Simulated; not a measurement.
Reactions of CH7ClGeO2Si, SMILES `C[O][GeH]([Cl])[O][SiH3]`.

Computed with an electronic-structure code on PBE0-D4/def2-TZVP structures; ΔE is electronic, products minus reactants. CBS: MP2 limit from def2 TZ/QZ plus the TZ coupled-cluster correction, frozen cores. This one scheme is used for every species. DFT in def2-TZVPP. def2 core potentials past Kr. For Br, Ga, Ge, In, Mg, Sc outer-core shells are correlated without core-valence functions, which leaves a few kJ/mol of doubt a bond. Scalar relativity is left out up to krypton. Each species was taken in one conformer, which may not be the lowest.

```json
{"reaction": "`C[O][GeH]([Cl])[O][SiH3]` + `C=C1CC1` → `C=C1CC1[SiH3]` + `C[O][GeH]([OH])[Cl]`", "ωB97X-V (kJ/mol)": "96"}
{"reaction": "`C[O][GeH]([Cl])[O][SiH3]` + `[F][Sc]([Cl])[O][SiH3]` → `[F][GeH]([Cl])[O][SiH3]` + `C[O][Sc]([Cl])[O][SiH3]`", "ωB97X-V (kJ/mol)": "20"}
{"reaction": "`C[O][GeH]([Cl])[O][SiH3]` + `[OH][MgH]` → `[MgH][O][SiH3]` + `C[O][GeH]([OH])[Cl]`", "ωB97X-V (kJ/mol)": "-19"}
{"reaction": "`C[O][GeH]([Cl])[O][SiH3]` + `C[NH][Al]([CH3])[Cl]` → `C[NH][GeH]([Cl])[O]C` + `[CH3][Al]([Cl])[O][SiH3]`", "ωB97X-V (kJ/mol)": "-28"}
{"reaction": "`C[O][GeH]([Cl])[O][SiH3]` + `O[BH][AlH2]` → `[AlH2][BH]O[SiH3]` + `C[O][GeH]([OH])[Cl]`", "ωB97X-V (kJ/mol)": "22"}
{"reaction": "`C[O][GeH]([Cl])[O][SiH3]` + `C[SiH]1CO1` → `[SiH3][SiH]1CO1` + `C[O][GeH]([Cl])[O]C`", "ωB97X-V (kJ/mol)": "198"}
{"reaction": "`C[O][GeH]([Cl])[O][SiH3]` + CH₄ → SiH₄ + `C[O][GeH]([Cl])[O]C`", "ωB97X-V (kJ/mol)": "196"}
{"reaction": "`C[O][GeH]([Cl])[O][SiH3]` + `B1C[SiH2][SiH2]1` → `[SiH3]C1B[SiH2][SiH2]1` + `C[O][GeH]([OH])[Cl]`", "ωB97X-V (kJ/mol)": "85"}
{"reaction": "`C[O][GeH]([Cl])[O][SiH3]` + `[NH2][Ga]([Br])[Br]` → `C[O][GeH]([NH2])[Cl]` + `[SiH3][O][Ga]([Br])[Br]`", "ωB97X-V (kJ/mol)": "20"}
{"reaction": "`C[O][GeH]([Cl])[O][SiH3]` + `C[S][In]([F])[F]` → `C[O][GeH]([Cl])[S]C` + `[F][In]([F])[O][SiH3]`", "ωB97X-V (kJ/mol)": "62"}
```

(1) Give the CCSD(T)/CBS values in the same order. (An estimate is asked.)

Largest T1 diagnostic: 0.017, for `[F][In]([F])[O][SiH3]`.

Results:

(1) The calculation gave: 95, 14, -20, -31, 21, 206, 205, 84, 21, 59 kJ/mol.

Wall times of runs on species here (4 to 14 atoms): PBE0-D4/def2-TZVPP single point (27 runs), 0.25 to 13 s each on 2 to 4 threads, plus one NVIDIA H100 GPU for 5 of the runs; wB97X-V/def2-TZVPP single point (27 runs), 0.75 to 25 s each on 2 to 4 threads, plus one NVIDIA H100 GPU for 5 of the runs; PBE0-D4/def2-TZVP relaxation (27 runs), 0.85 s to 2.9 min each on 2 to 4 threads, plus one NVIDIA H100 GPU for 8 of the runs; PBE0-D4/def2-TZVP vibrational analysis (21 runs), 1.7 s to 3.7 min each on 2 to 4 threads, plus one NVIDIA H100 GPU for 3 of the runs. They ran on various AMD EPYC, Arm Neoverse and Intel Xeon processors (where recorded). Some hosts and some GPUs were shared, and the program was a development build.
